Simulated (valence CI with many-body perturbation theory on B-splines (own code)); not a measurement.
Ts LXXXVI: E2, M1 decay

Computed by configuration interaction combined with many-body perturbation theory (CI+MBPT): four valence electrons over a frozen Dirac-Fock core [Ar] 3d10, a basis of 11 s, 11 p, 10 d, 8 f, 5 g, 2 h functions for each j, with the one-electron correlation potential Σ1, the two-electron term Σ2, the three-electron term Σ3, Breit, model QED; selected CI, second order for the rest, scaled by the run's own slope (own B-spline code, finite nucleus).

No measured spectrum was set against this ion. As an estimate, large intervals hold to a few tenths of a per cent, small ones and those within an open d or f shell to about a per cent. Among the levels kept, up to 350 cm⁻¹ of a level comes from second order outside the variational space, and about a tenth of that is noise between levels of different J, which matters for small intervals. The list stops below the first excitations out of the core. The start configuration was taken from a lighter ion of the sequence.

Lines 1 to 20 of 20 in falling wavelength, among levels below 27756 × 10³ cm⁻¹, chosen from the decays that carry over 1 % of a level's rate. Wavelengths and rates use the calculated energies. Electric multipoles are in the length gauge with retardation, E1 and E2 with the static RPA response of the core. M1 uses the relativistic operator with retardation. S is in atomic units (e²a₀⁴ for E2 and M2, e²a₀⁶ for E3), for M1 in squared Bohr magnetons. Weak lines are less certain than strong ones. Lines between different terms over intervals too small for the method are left out, as are lines whose strength nearly cancels.

Levels are named by their leading jj configuration (3d3/2^4 stands for four electrons in 3d with j = 3/2), which in mixed levels can hold well under half, so a name can repeat and another be missing. Letters in brackets count levels of one name in rising energy.

```tsv
λ vac (nm)	Upper	Lower	Type	A (s⁻¹)	S (a.u.)
1.028	(4s 4p1/2 4p3/2 4d5/2) J=4 [a]	(4s 4p1/2^2 4d5/2) J=3	M1	7.54e+09	2.73e+00
1.012	(4s 4p1/2 4p3/2 4d5/2) J=5	(4s 4p1/2^2 4d5/2) J=3	E2	3.35e+09	3.49e-03
1.007	(4s^2 4p3/2 4d5/2) J=4	(4s^2 4p1/2 4d5/2) J=3	M1	7.22e+09	2.46e+00
1.007	(4s^2 4p3/2 4d5/2) J=4	(4s^2 4p1/2 4d5/2) J=3	E2	1.46e+09	1.22e-03
1.004	(4s^2 4p3/2 4d5/2) J=4	(4s^2 4p1/2 4d5/2) J=2	E2	2.72e+09	2.24e-03
1.001	(4s 4p1/2 4p3/2 4d3/2) J=4	(4s 4p1/2^2 4d3/2) J=2	E2	3.70e+09	2.99e-03
0.9986	(4s^2 4p1/2 4p3/2) J=1	(4s^2 4p1/2^2) J=0	M1	9.50e+09	1.05e+00
0.9931	(4s^2 4p1/2 4p3/2) J=2	(4s^2 4p1/2^2) J=0	E2	3.60e+09	1.55e-03
0.9928	(4s^2 4p3/2^2) J=2	(4s^2 4p1/2 4p3/2) J=2	M1	7.21e+09	1.31e+00
0.9928	(4s^2 4p3/2^2) J=2	(4s^2 4p1/2 4p3/2) J=2	E2	6.48e+09	2.79e-03
0.9873	(4s^2 4p3/2^2) J=2	(4s^2 4p1/2 4p3/2) J=1	M1	7.23e+09	1.29e+00
0.9873	(4s^2 4p3/2^2) J=2	(4s^2 4p1/2 4p3/2) J=1	E2	2.87e+09	1.20e-03
0.9795	(4s^2 4p3/2^2) J=0	(4s^2 4p1/2 4p3/2) J=2	E2	9.51e+09	7.65e-04
0.9742	(4s^2 4p3/2^2) J=0	(4s^2 4p1/2 4p3/2) J=1	M1	1.50e+10	5.14e-01
0.6973	(4s 4p1/2 4p3/2 4d3/2) J=4	(4s^2 4p1/2 4p3/2) J=2	E2	1.98e+10	2.62e-03
0.6934	(4s 4p1/2^2 4d3/2) J=2	(4s^2 4p1/2^2) J=0	E2	2.30e+10	1.64e-03
0.6164	(4s 4p1/2 4p3/2 4d5/2) J=1 [a]	(4s^2 4p1/2 4p3/2) J=1	E2	5.00e+10	1.19e-03
0.6134	(4s 4p1/2^2 4d5/2) J=2	(4s^2 4p1/2^2) J=0	E2	6.20e+10	2.40e-03
0.6101	(4s 4p1/2 4p3/2 4d5/2) J=0	(4s^2 4p1/2 4p3/2) J=2	E2	6.68e+10	5.04e-04
0.5827	(4s^2 4p1/2 4f5/2) J=2	(4s^2 4p1/2^2) J=0	E2	6.95e+10	2.09e-03
```

Timing: the run behind this took 70 s of wall time on one thread of AMD EPYC 9R45 (Zen 5). The host was shared with other jobs, which can slow a run.
